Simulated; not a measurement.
A set of 12 reactions (redistribution), with CCSD(T)/CBS values in kJ/mol:

```csv
reaction,ΔE
`[BH2][Zn][OH]` + `CB([SiH3])BCl` → `BB(C)BCl` + `[OH][Zn][SiH3]`,-57.4
`N[SiH2]CS[SiH3]` + `CS[SiH2]O` → `CS[SiH2][SiH2]N` + `OCS[SiH3]`,189.2
`Cl[SiH2]I` + `CO[SiH2][Se]C` → `C[SiH](Cl)I` + `C[Se][SiH2]O`,-107.3
`N=[C]([SiH3])[GeH3]` + `[F][Ga]([F])[F]` → `[F][Ga]([F])[SiH3]` + `N=[C](F)[GeH3]`,45.5
`F[C@H]1C[Si@H]1[SiH3]` + `F[CH2][Zn][F]` → `[F][Zn][CH2][SiH3]` + `F[C@H]1C[Si@@H]1F`,-239.7
`[CH3][GeH]([F])[F]` + `[O]=[W]([OH])([F])([Cl])[Cl]` → `[CH3][GeH]([F])[Cl]` + `[O]=[W]([OH])([F])([F])[Cl]`,-22.4
`OB(F)O[SiH3]` + `C[O][Ge][F]` → `COB(F)O[SiH3]` + `[OH][Ge][F]`,-0.7
`O[Si](O)(F)[SiH3]` + `[BH2][GeH2][O]C` → `B[Si](O)(F)[SiH3]` + `C[O][GeH2][OH]`,105.7
`C[CH2][In]([NH2])[SH]` + `CCBO[SiH3]` → `[NH2][In]([SH])[O][SiH3]` + `CCBCC`,69.7
`CO[SiH](O)[SiH](O)O` + `[SiH3][SiH2]S` → `O[SiH](O)[SiH2][SiH3]` + `CO[SiH](O)S`,-39.2
`[Cl][Zr]([Cl])([Br])[Br]` + `F[Si](F)(Cl)Br` → `[F][Zr]([Cl])([Cl])[Br]` + `F[Si](Cl)(Br)Br`,47.5
`NC#[C][GeH3]` + `BN` → `[NH2][GeH3]` + `BC#CN`,87.9
```

Program: an electronic-structure code. Geometries: PBE0-D4/def2-TZVP. ΔE: electronic, gas phase. CCSD(T)/CBS is the MP2 limit (def2-TZVPP, def2-QZVPP) plus CCSD(T) − MP2 in def2-TZVPP, frozen cores. This one scheme is used for every species. Functionals use def2-TZVPP. B3LYP here is the variant with VWN-RPA as its local correlation; programs differ in this. Elements past krypton have def2 core potentials. For Br, Ga, Ge, I, In, Se, W, Zr outer-core shells are correlated without core-valence functions, which leaves a few kJ/mol of doubt a bond. Scalar relativity is left out up to krypton. One conformer a species, not always the lowest.

(1) Give the mean, mean absolute and largest difference (level minus CCSD(T)/CBS, kJ/mol) for: r2SCAN-D4, PBE0-D4, ωB97M-V, r2SCAN, PBE0, B3LYP, HF/def2-TZVPP, MP2/def2-TZVPP, CCSD/def2-TZVPP, CCSD(T)/def2-TZVPP, HF/def2-QZVPP, SCS-MP2/def2-QZVPP, MP2/CBS(def2), CCSD/CBS(def2). (An estimate is asked.)

The largest T1 diagnostic in the set is 0.021, for `[O]=[W]([OH])([F])([Cl])[Cl]` (customary mark 0.02).

CCSD(T)/CBS is a level of theory with its own doubt, and the functionals carry their triple-zeta basis error, so these figures describe this set and don't rank the functionals.

## Answers

(1) The program gave:
| level | mean | mean absolute | largest |
| --- | --- | --- | --- |
| r2SCAN-D4 | -5.0 | 7.4 | -17.9 |
| PBE0-D4 | -4.8 | 9.4 | 23.0 |
| ωB97M-V | -3.2 | 4.4 | -13.1 |
| r2SCAN | -5.2 | 7.5 | -18.9 |
| PBE0 | -5.2 | 9.6 | -24.6 |
| B3LYP | -2.9 | 8.4 | -20.6 |
| HF/def2-TZVPP | 0.6 | 7.0 | 14.9 |
| MP2/def2-TZVPP | 3.6 | 7.3 | 17.9 |
| CCSD/def2-TZVPP | 1.5 | 2.8 | 6.3 |
| CCSD(T)/def2-TZVPP | 1.7 | 3.0 | 6.5 |
| HF/def2-QZVPP | 1.0 | 7.7 | 15.4 |
| SCS-MP2/def2-QZVPP | 2.9 | 5.4 | 16.0 |
| MP2/CBS(def2) | 1.9 | 6.4 | -17.6 |
| CCSD/CBS(def2) | -0.2 | 1.3 | -3.7 |

Wall times of runs on species here (4 to 16 atoms): PBE0-D4/def2-TZVPP single point (48 runs), 0.65 to 15 s each on 2 to 8 threads, plus one NVIDIA H100 GPU for 5 of the runs; B97M-V/def2-TZVPP single point (34 runs), 1.6 to 28 s each on 2 to 8 threads; wB97M-V/def2-TZVPP single point (48 runs), 2.2 to 43 s each on 2 to 8 threads, plus one NVIDIA H100 GPU for 5 of the runs; CCSD(T)/def2-QZVPP single point, 18 s on 2 threads; PBE0-D4/def2-TZVP relaxation (48 runs), 3.3 s to 7 min each on 2 to 8 threads, plus one NVIDIA H100 GPU for 6 of the runs; CCSD(T)/def2-TZVPP single point (44 runs), 2.1 s to 20 min each on 2 to 8 threads, plus one NVIDIA H100 GPU for 6 of the runs. They ran on various AMD EPYC, Arm Neoverse and Intel Xeon processors (where recorded). Some hosts and some GPUs were shared with other jobs. The program was a development build.
